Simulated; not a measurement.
The plutonium ion Pu1.5+, 92.5 electrons, occupied as [Hg] 5f(up 3, down 3) 7s2 6p(up 2.5, down 2) (fractional occupations, a model configuration). Calculated with a radial shooting solver on a logarithmic mesh with Libxc functionals: scalar-relativistic Kohn-Sham, LDA (Slater exchange, Perdew-Wang correlation), spin-polarised, spherical densities, point nucleus. Some entries of the table are withheld. Estimate them.

orbital,occ.,eigenvalue (eV),r(max) (bohr),<r^2> (bohr^2)
1s up,1,-122336.4,0.007802,0.0002458
1s down,1,-122336.3,0.007802,0.0002458
2s up,1,-23075.47,0.04669,0.003664
2s down,1,-23075.45,0.04669,0.003664
2p up,3,-19015.87,0.04017,0.003318
2p down,3,-19015.85,0.04017,0.003318
3s up,1,-5876.532,0.1324,0.02348
3s down,1,-5876.519,0.1324,0.02348
3p up,3,-4756.517,0.1358,0.02542
3p down,3,-4756.502,0.1358,0.02542
3d up,5,-3820.108,0.1110,0.02119
3d down,5,-3820.094,0.1110,0.02119
4s up,1,-1525.772,0.2944,0.1079
4s down,1,-1525.751,0.2944,0.1079
4p up,3,-1160.460,0.3159,0.1268
4p down,3,-1160.437,0.3159,0.1268
4d up,5,-805.2143,0.3187,0.1380
4d down,5,-805.1899,0.3187,0.1380
4f up,7,-432.3990,0.2753,0.1354
4f down,7,-432.3748,0.2753,0.1354
5s up,1,-353.0932,0.6076,0.4558
5s down,1,-353.0449,0.6076,0.4558
5p up,3,-238.5868,0.6768,0.5834
5p down,3,-238.5347,0.6768,0.5832
5d up,5,-121.6762,0.7630,0.8086
5d down,5,-121.5963,0.7629,0.8078
6s up,1,-64.7783,(1),2.196
6s down,1,-64.4908,(2),2.195
6p up,2.5,-37.3460,1.543,3.353
6p down,2,-37.0349,1.542,3.360
5f up,3,-17.3677,0.9899,2.157
5f down,3,-17.1643,0.9883,2.154
7s up,1,-14.1203,3.062,12.71
7s down,1,-14.0475,3.072,12.79

Answer. 
(1) 6s up r(max) (bohr): 1.288
(2) 6s down r(max) (bohr): 1.287

Cost: the calculation behind this needed 0.51 s of wall time on one thread of Arm Neoverse N1. The host was shared, so the time is rough.
